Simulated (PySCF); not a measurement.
Excitation energy of U²⁺ by level of theory

U²⁺ [Rn] 5f4 (high-spin determinant) → U²⁺ [Rn] 5f3 6d1 (high-spin determinant), as a difference of total energies. Computed with PySCF 2.14 in cc-pVDZ-X2C, with the spin-free X2C one-electron Hamiltonian (Gaussian nucleus). Correlated levels: valence: [Xe] 4f14 5d10 frozen. The calculations carry no spin-orbit coupling.

```json
{"method": "UHF", "excitation energy (eV)": "-0.659"}
{"method": "MP2 (valence)", "excitation energy (eV)": "0.320"}
{"method": "SCS-MP2 (valence)", "excitation energy (eV)": "0.062"}
{"method": "CCSD (valence)", "excitation energy (eV)": "0.113"}
{"method": "CCSD(T) (valence)", "excitation energy (eV)": "0.149"}
```

Question: How much does correlation contribute at CCSD(T) (valence)?

Answer: 0.149 − (-0.659) = 0.808 eV, measured against UHF.

A first-order spin-orbit estimate (lowest level to lowest level, LS coupling) adds -0.350 eV.

The coupled-cluster amplitudes are large for the upper state (T1 above 0.03 or a double amplitude above 0.15), so a single reference is strained.

One determinant can mix LS terms or lose the atom's symmetry, so its energy needn't be that of a pure term.
